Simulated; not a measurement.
Values are calculated unless marked as measured or tabulated.
The radon ion Rn3+, configuration [Hg] 6p3.

Code: a radial shooting solver on a logarithmic mesh with Libxc functionals. Model: Dirac Kohn-Sham, PBEsol, spin-unpolarised, spherical densities, finite nucleus; open shells fill j = l - 1/2 first; Fermi nuclear charge, rms radius 5.6915 fm.

Energy parts (hartree):
part                       energy
total                 -23603.7717
kinetic                27957.9979
electron-nucleus      -60044.1487
Hartree                 8899.5201
exchange-correlation    -417.1410

Orbitals (lengths in bohr, moments of r in powers of bohr):
orbital  occ.  eigenvalue (hartree)      <r^2>      <r>
1s1/2       2             -3614.425  0.0003156  0.01505
2s1/2       2             -658.5318   0.004700  0.06255
2p1/2       2             -634.0529   0.003279  0.05103
2p3/2       4             -533.0293   0.004453  0.06046
3s1/2       2             -162.3239    0.03041   0.1626
3p1/2       2             -151.1264    0.02748   0.1533
3p3/2       4             -128.2802    0.03372   0.1704
3d3/2       4             -109.9473    0.02554   0.1475
3d5/2       6             -105.1619    0.02722   0.1526
4s1/2       2             -39.53097     0.1437   0.3566
4p1/2       2             -34.58078     0.1446   0.3564
4p3/2       4             -28.83434     0.1743   0.3916
4d3/2       4             -20.78459     0.1777   0.3924
4d5/2       6             -19.71367     0.1876   0.4034
4f5/2       6              -9.20221     0.1937   0.4043
4f7/2       8              -8.94335     0.1992   0.4101
5s1/2       2              -8.49315     0.6625   0.7694
5p1/2       2              -6.69459     0.7396   0.8109
5p3/2       4              -5.48858     0.9006   0.8949
5d3/2       4              -2.90221      1.266    1.053
5d5/2       6              -2.73808      1.348    1.086
6s1/2       2              -1.84864      3.539    1.781
6p1/2       2              -1.38561      4.543    2.015
6p3/2       1              -1.20868      5.544    2.227

The highest occupied level is 6p3/2 at -32.890 eV. The electron density at the nucleus is 3.755e+06 e/bohr^3. For comparison, the ionisation energy in NIST's Atomic Spectra Database is 37 eV (theoretical). In exact Kohn-Sham theory the highest level is minus the ionisation energy, but local and semilocal functionals leave it too shallow, through self-interaction and a potential that decays too fast; potentials with the right tail come closer. Summed over all electrons, <r^2> = 47.69 bohr^2, which gives a Langevin (diamagnetic) susceptibility term of -37.8 x 10^-6 cm^3/mol.

Beside tabulated values, note that spin-unpolarised runs miss the spin-polarisation part of the exchange energy of open shells.

Timing: the run behind this took 0.16 s (wall time) on one thread (processor not recorded).
